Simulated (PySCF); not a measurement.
# Two-component Hartree-Fock for At³⁺ (astatine, charge +3)

Start: [Xe] 4f14 5d10 6s2 6p2; 6p1/2 filled at m_j = -1/2, +1/2. Calculated with PySCF 2.14 in x2c-SVPall-2c: generalised Hartree-Fock with the X2C-1e Hamiltonian and a Gaussian nucleus; one run each with spin-orbit coupling (SO) switched off, then screened by Boettger's factors.

| spinor shell | electrons | ε, spin-free (eV) | ε, screened SO (eV) | weight of nominal j (screened SO) | rms radius, screened SO (bohr) |
| --- | --- | --- | --- | --- | --- |
| 1s1/2 | 2 | -96309.8 | -96259.9 | 1.000 | 0.0172 |
| 2s1/2 | 2 | -17647.8 | -17630.9 | 1.000 | 0.0695 |
| 2p1/2 | 2 | -15041.9 | -16932.4 | 1.000 | 0.0585 |
| 2p3/2 | 4 | -15041.9 | -14326.9 | 1.000 | 0.0672 |
| 3s1/2 | 2 | -4404.1 | -4397.5 | 1.000 | 0.177 |
| 3p1/2 | 2 | -3654.2 | -4082.0 | 1.000 | 0.169 |
| 3p3/2 | 4 | -3654.2 | -3486.8 | 1.000 | 0.186 |
| 3d3/2 | 4 | -2907.1 | -2977.6 | 1.000 | 0.163 |
| 4s1/2 | 2 | -1101.4 | -1098.3 | 1.000 | 0.386 |
| 4p1/2 | 2 | -851.75 | -958.69 | 1.000 | 0.388 |
| 4p3/2 | 4 | -851.75 | -808.09 | 1.000 | 0.423 |
| 4d3/2 | 4 | -566.21 | -580.93 | 1.000 | 0.432 |
| 4d5/2 | 6 | -566.21 | -552.73 | 1.000 | 0.438 |
| 4f5/2 | 6 | -252.87 | -254.41 | 1.000 | 0.452 |
| 4f7/2 | 8 | -252.87 | -247.95 | 1.000 | 0.455 |
| 5s1/2 | 2 | -242.57 | -240.95 | 1.000 | 0.844 |
| 5p1/2 | 2 | -167.98 | -188.98 | 1.000 | 0.894 |
| 5p3/2 | 4 | -167.98 | -158.11 | 1.000 | 0.981 |
| 5d3/2 | 4 | -79.504 | -80.821 | 1.000 | 1.18 |
| 5d5/2 | 6 | -79.504 | -76.481 | 1.000 | 1.19 |
| 6s1/2 | 2 | -51.850 | -51.299 | 1.000 | 2.00 |
| 6p1/2 | 2 | -37.356 | -38.939 | 1.000 | 2.30 |

(1) Where does 3d5/2 lie, and what is the 3d spin-orbit splitting (screened SO)?

| quantity | spin-free | screened SO |
| --- | --- | --- |
| E (hartree) | -22846.09255 | -22894.50709 |
| M_J | 0 | 0 |
| ⟨J²⟩ | 2.005 | 0.000 |
| ⟨L²⟩ | 2.003 | 1.524 |
| ⟨S²⟩ | 2.002 | 1.524 |

Breit and QED terms are absent; they matter most for the inner s and p1/2 levels.

Densities and radii are taken from the X2C orbitals without a picture-change correction, which distorts them close to the nucleus.

Without spin-orbit coupling the j labels of p, d and f shells carry no meaning; the spin-free column gives the mean over the occupied spinors of each nl shell.

## Answers

(1) At -2853.5 eV, 124.12 eV above 3d3/2.

Run times: of two timed runs behind this, the shorter took 2.4 s of wall time and the longer 5.3 s, on one thread of Arm Neoverse V2. The hosts were shared with other jobs. Work shared with other runs, such as the integrals, isn't counted.
